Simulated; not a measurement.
Trial structure: Hexafluoroethane (intended: SMILES FC(F)(F)C(F)(F)F), flat 2D drawing taken as the geometry.

```xyz
8

F     -2.0413     0.0000     0.0000
C     -0.6804     0.0000     0.0000
F     -0.6804     1.3608     0.0000
F     -0.6804    -1.3608     0.0000
C      0.6804     0.0000     0.0000
F      2.0413     0.0000     0.0000
F      0.6804    -1.3608     0.0000
F      0.6804     1.3608     0.0000
```
Charge 0, spin multiplicity 1.

Where does a relaxation with PBE0-D3(BJ)/def2-TZVP, restricted take it?

After 15 energy evaluations the energy has fallen by 1625.3 kJ/mol and the intended bonds are there. The end point (D2d): saddle of order 4, 630i, 630i, 258i, 258i cm⁻¹. The lowest imaginary mode moves mainly C2, C5.
Displaced along the imaginary mode, the structure relaxes by a further 974.2 kJ/mol and now it is the intended molecule with like atoms exchanged. No longer counted as bonds: C2–F4 (1.52 → 2.35 Å), C5–F7 (1.52 → 2.35 Å). Newly counted as bonds: C2–F7 (2.09 → 1.33 Å), F4–C5 (2.09 → 1.33 Å). The end point (D3d): minimum.

Final geometry:
Bond lengths (Å): F1–C2 1.325, C2–F3 1.325, C2–C5 1.549, C2–F7 1.325, F4–C5 1.325, C5–F6 1.325, C5–F8 1.325; angles (°): F1–C2–F3 109.1, F1–C2–C5 109.8, F1–C2–F7 109.1, F3–C2–C5 109.8, F3–C2–F7 109.1, C5–C2–F7 109.8, C2–C5–F4 109.8, C2–C5–F6 109.8, C2–C5–F8 109.8, F4–C5–F6 109.1, F4–C5–F8 109.1, F6–C5–F8 109.1.

At the first point: The run left the plane of its flat start without a push: numerical noise or an electronic solution of lower symmetry broke it. Bonds are judged by distance (1.2 times the sum of covalent radii, 1.32 for bridging hydrogen, 1.5 where pieces are held stiffly; atoms across a flat four-ring of two O, N, S or halogen bridges, and doubly bridged s-block atoms, are not joined).
